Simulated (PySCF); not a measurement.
Dipole moment (D) of eight compounds of closed-shell metals: PBE beside M06-2X, computed with PySCF for isolated molecules in the bases named; differences from unrounded values. The eight are the first of their class met in an unordered collection, after screening for sound electronic states; none was chosen by its value, except that the dipole had to exceed 0.05 D. Each molecule has one DFT geometry for both levels.

```csv
molecule,basis,M06-2X
"Mg(Et)(SeH) (C₂H₆MgSe), SMILES C[CH2][Mg][SeH]",def2-TZVP,1.90
"Zn(NH2)(SMe) (CH5NSZn), SMILES C[S][Zn][NH2]",def2-TZVP,2.22
"GaFBr₂, SMILES [F][Ga]([Br])[Br]",def2-TZVP,1.18
"Ga(F)2(NCO) (CF2GaNO), SMILES O=C=[N][Ga]([F])[F]",def2-TZVP,0.18
"Zn(Et)(NH2) (C2H7NZn), SMILES C[CH2][Zn][NH2]",def2-TZVP,1.14
"Al(F)(OH)(OSiH3) (AlFH₄O₂Si), SMILES [SiH3][O][Al]([OH])[F]",def2-TZVP,0.90
"C3H7AlO, SMILES C=[CH][AlH][O]C",def2-TZVP,0.25
"Be(SMe)(SeH) (CH4BeSSe), SMILES [S](C)[Be][SeH]",def2-TZVPD,1.63
```

Task: Estimate the PBE values and say how PBE differs from M06-2X over the set. (Estimate from the structure and the level; the computed values follow.)

Result: 
```tsv
molecule	PBE	difference
Mg(Et)(SeH) (C₂H₆MgSe), SMILES C[CH2][Mg][SeH]	1.79	-0.12
Zn(NH2)(SMe) (CH5NSZn), SMILES C[S][Zn][NH2]	2.15	-0.07
GaFBr₂, SMILES [F][Ga]([Br])[Br]	1.09	-0.10
Ga(F)2(NCO) (CF2GaNO), SMILES O=C=[N][Ga]([F])[F]	0.16	-0.02
Zn(Et)(NH2) (C2H7NZn), SMILES C[CH2][Zn][NH2]	0.94	-0.19
Al(F)(OH)(OSiH3) (AlFH₄O₂Si), SMILES [SiH3][O][Al]([OH])[F]	1.00	0.10
C3H7AlO, SMILES C=[CH][AlH][O]C	0.08	-0.18
Be(SMe)(SeH) (CH4BeSSe), SMILES [S](C)[Be][SeH]	1.60	-0.03
```
PBE lies below M06-2X in 7 and above it in 1 of the eight; the mean signed difference is -0.08 and the largest -0.19 D.
